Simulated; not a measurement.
A set of 12 reactions (ligand exchange), with CCSD(T)/CBS values in kJ/mol:

```tsv
reaction	ΔE
`[OH][AlH][SiH3]` + `OB(S)Cl` → `[SiH3]OB(S)Cl` + `[OH][AlH2]`	-78.0
`C[C](=S)[GeH3]` + HCl → `[Cl][GeH3]` + `CC=S`	-80.6
`Cl[SiH2]S[SiH](Cl)Cl` + `N[SiH2]F` → `F[SiH2]N[SiH2]Cl` + `S[SiH](Cl)Cl`	-1.5
`N#COC(F)[SiH3]` + `OC(O)=[Se]` → `OC(=[Se])O[SiH3]` + `N#COCF`	-113.9
`[NH2][Al]([F])[O][SiH3]` + `O=C(O)O` → `O=C(O)O[SiH3]` + `[NH2][Al]([OH])[F]`	30.4
`[OH][AlH][SiH3]` + `[SiH3]S` → `[SiH3][AlH][S][SiH3]` + H₂O	6.3
`[CH3][AlH][SiH2]Cl` + `N[Si](Cl)(Cl)Cl` → `Cl[SiH2]N[Si](Cl)(Cl)Cl` + `[CH3][AlH2]`	-63.4
`[OH][AlH]/[CH]=C/F` + NH₃ → `[NH2][AlH][OH]` + `C=CF`	-68.1
`F[SiH](F)[AlH2]` + `BN` → `BN[SiH](F)F` + `[AlH3]`	-81.1
`Cl[SiH2]S[SiH](Cl)Cl` + `CCN` → `CCN[SiH2]Cl` + `S[SiH](Cl)Cl`	-3.7
`[OH][AlH][NH][SiH3]` + `COB(O)S` → `COB(S)O[SiH3]` + `[NH2][AlH][OH]`	-33.7
`CO[SiH2]S` + CH₃SH → `CS[SiH2]S` + CH₃OH	28.0
```

Calculated with an electronic-structure code (gas phase, PBE0-D4/def2-TZVP geometries, no zero-point term in ΔE). CBS: MP2 limit from def2 TZ/QZ plus the TZ coupled-cluster correction, frozen cores. This one scheme is used for every species. DFT in def2-TZVPP. B3LYP here is the variant with VWN-RPA as its local correlation; programs differ in this. For Ge, Se outer-core shells are correlated without core-valence functions, which leaves a few kJ/mol of doubt a bond. Scalar relativity is left out up to krypton. One conformer a species, not always the lowest.

Q: Give the mean, mean absolute and largest difference (level minus CCSD(T)/CBS, kJ/mol) for: PBE-D4, r2SCAN-D4, PBE0-D4, B3LYP-D4, ωB97X-V, ωB97M-V, r2SCAN, PBE0, B3LYP, CCSD/def2-TZVPP, CCSD(T)/def2-TZVPP, HF/def2-QZVPP, HF/CBS(def2), CCSD/CBS(def2). (An estimate is asked.)

A: Computed: 
```csv
level,mean,mean absolute,largest
PBE-D4,8.4,11.5,26.8
r2SCAN-D4,2.6,4.2,8.1
PBE0-D4,5.1,8.9,19.1
B3LYP-D4,1.1,3.1,-7.7
ωB97X-V,1.5,3.5,-10.0
ωB97M-V,-0.3,3.2,-8.7
r2SCAN,2.8,4.6,-9.3
PBE0,6.0,8.9,22.2
B3LYP,2.6,8.6,21.1
CCSD/def2-TZVPP,-0.3,3.8,8.9
CCSD(T)/def2-TZVPP,0.4,2.3,5.0
HF/def2-QZVPP,-6.6,16.2,-34.5
HF/CBS(def2),-6.7,16.4,-34.6
CCSD/CBS(def2),-0.7,2.4,-4.2
```

The largest T1 diagnostic in the set is 0.016, for `CC=S` (customary mark 0.02).

CCSD(T)/CBS is a level of theory with its own doubt, and the functionals carry their triple-zeta basis error, so these figures describe this set and don't rank the functionals.

Wall times of runs on species here (2 to 13 atoms): PBE-D4/def2-TZVPP single point (44 runs), 0.25 to 8 s each on 2 to 4 threads, plus one NVIDIA H100 GPU for 3 of the runs; B97M-V/def2-TZVPP single point (36 runs), 0.55 to 20 s each on 2 to 4 threads; CCSD(T)/def2-QZVPP single point (13 runs), 0.95 s to 6.2 min each on 2 to 4 threads, plus one NVIDIA H100 GPU for 4 of the runs; PBE0-D4/def2-TZVP vibrational analysis (36 runs), 0.8 s to 5.8 min each on 2 to 4 threads, plus one NVIDIA H100 GPU for one of the runs. They ran on various AMD EPYC, Arm Neoverse and Intel Xeon processors (where recorded). Some hosts and some GPUs were shared, so the times are rough. The program was a development build.
